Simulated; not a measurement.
Results of a calculation; reference values are marked as such.
All-electron atom: Db in [Rn] 5f11 6d3 7s2 7p3 (not the ground configuration). Code: a radial shooting solver on a logarithmic mesh with Libxc functionals. Model: Dirac Kohn-Sham, BLYP, spin-unpolarised, spherical densities, finite nucleus; open shells fill j = l - 1/2 first; Fermi nuclear charge, rms radius 5.96 fm (estimated from 0.836 A^(1/3) + 0.57 fm).

X-ray form factor f0, the Fourier transform of the density (f0(0) = 105):

| sin(theta)/lambda (1/angstrom) | f0 (electrons) |
|---|---|
| 0.05 | 103.152 |
| 0.1 | 98.829 |
| 0.15 | 93.815 |
| 0.2 | 88.888 |
| 0.25 | 84.186 |
| 0.3 | 79.693 |
| 0.4 | 71.350 |
| 0.5 | 64.048 |
| 0.6 | 57.883 |
| 0.8 | 48.411 |
| 1 | 41.533 |
| 1.25 | 35.106 |
| 1.5 | 30.069 |
| 2 | 22.297 |

Run time: the calculation behind this took 0.22 s (wall time) on one thread (processor not recorded).
